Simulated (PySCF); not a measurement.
Structure revision by computed shifts

A compound C6H13N3Si gives the data below (simulated from a calculation) and was assigned the structure `Cc1nnn(C(C)C)c1[SiH3]`.

¹³C{¹H} NMR (computed): δ 154.0 (C), 151.8 (C), 51.0 (CH), 24.0 (CH3, 2C), 16.1 (CH3).

¹H NMR (400 MHz, computed): δ 4.57 (s, 3H), 4.36 (sept, 1H), 2.66 (s, 3H), 1.52 (d, 6H).

- geometry from GFN2-xTB
- σ from GIAO-PBE0/pcSseg-1
- code: PySCF
- single conformer, relativity neglected, averaged over atoms made equivalent by symmetry, fast rotation or ring inversion, isolated molecule

Chemical shifts δ = σref − σ; TMS for ¹H and ¹³C, all at this level.

(1) Compare with the shifts computed for the proposed structure, pairing carbons in order of shift.

(2) Which isomer fits?

Results:

(1) Atom-mapped SMILES (the numbers label the heavy atoms): `[CH3:1][c:2]1[n:3][n:4][n:5]([CH:6]([CH3:7])[CH3:8])[c:9]1[SiH3:10]`. Each H is labelled by its parent atom.

```tsv
atom	computed for proposal	given list	difference
C2	154.5	154.0	+0.5
C9	124.1	151.8	-27.7
C6	55.0	51.0	+4.0
C7	26.2	24.0	+2.2
C8	26.2	24.0	+2.2
C1	14.6	16.1	-1.5
```

The rms difference is 11.5 ppm and the largest -27.7 ppm at C9 (substituted aromatic carbon next to a ring nitrogen). The proposal doesn't fit.

(2) `c1(C)nnc([SiH3])n1C(C)C`.

- Carbon types of the structure: 2 × C, 1 × CH, 3 × CH3, leaving 3 H on heteroatoms.
- δC 154.0, 151.8: substituted aromatic carbon next to a ring nitrogen.
- δC 51.0: sp3 CH bonded to N; the inductive effect lowers its shielding.
- δC 24.0: methyl carbon; saturated and bonded to C and H only.
- δC 16.1: methyl carbon on an aromatic ring; a saturated carbon with 1 carbon neighbour and no heteroatom attached.

The shifts were computed for this structure.

Shifts are as computed. Against solution values, carbons near 30 ppm lie about +3 ppm off and those near 130 ppm about +5 ppm. Of 1211 compounds with measured shifts, 218 miss one by over three times the rms of a fit or turn the order of signals round; such compounds aren't used in these exercises. Multiplicities follow the n + 1 count of equivalent neighbours, as no J values were calculated; m marks all less simple cases, F and P coupling included.

Time and hardware: of two timed runs behind this (PBE0/pcSseg-1 NMR shielding; inputs of 23 atoms), the shorter needed 72 s of wall time and the longer 2.7 min, on one thread of Arm Neoverse V1 (where recorded). Some hosts were shared, so the times are rough.
